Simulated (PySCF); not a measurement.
Correlation energy of B²⁺ (boron, charge +2)

[He] 2p1, 2P determinant (an excited configuration). All numbers are calculated (PySCF 2.14, scalar relativity by spin-free X2C-1e, in aug-cc-pCVTZ-DK). Frozen: nothing; 3 electrons correlated.

```csv
level,correlation energy (mhartree)
CCSD,-44.90
(T),-0.02
CCSD(T),-44.92
```

Diagnostics: T1 = 0.0012, D1 = 0.0029, largest double amplitude 0.011.

Question: Is a single reference adequate?

Answer: Yes: T1 lies below 0.03 and no double amplitude reaches 0.07.
